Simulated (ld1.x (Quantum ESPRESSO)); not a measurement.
## Pseudopotential generation for americium (Am): RRKJ, PBE, scalar-relativistic.

Am (Z = 95), norm-conserving RRKJ (Kleinman–Bylander form), made with ld1.x (Quantum ESPRESSO) 7.5 (PBE, scalar-relativistic). Core [Xe] 4f14 5d10 6s2, reference 5f7 6p6 6d0 7s1.5 7p0 (charge +0.5). Waves: 7s (bound): rc 3.05 bohr; 6p (bound): rc 1.60 bohr; 6d (bound, empty): rc 3.70 bohr; 5f (bound): rc 1.75 bohr. Local part: all-electron potential smoothed inside 1.45 bohr (lloc = -1). Core correction: a·sin(br)/r model core inside 1.65 bohr.

All-electron outer shells of the reference configuration (PBE, scalar-relativistic, ld1.x):

```
shell  level (eV)  outermost node (bohr)  outermost maximum (bohr)
   5d     -114.15                   0.41                      0.75
   6s      -53.85                   0.73                      1.26
   6p      -25.89                   0.83                      1.52
   7s       -6.37                   1.65                      3.35
   5f       -5.53                   0.41                      0.96
   6d       -3.82                   1.01                      2.39
   7p       -2.91                   2.13                      4.75
```

Problem. Does this generation succeed?

Solution. No. ld1.x (Quantum ESPRESSO) 7.5 stopped with "compute_chi: n is too large": near the origin the numerical χ = (ε − T − V_loc)φ did not join its small-r series within 0.05 bohr.

Timing: the run behind this lasted 0.21 s of wall time on one thread (processor not recorded).
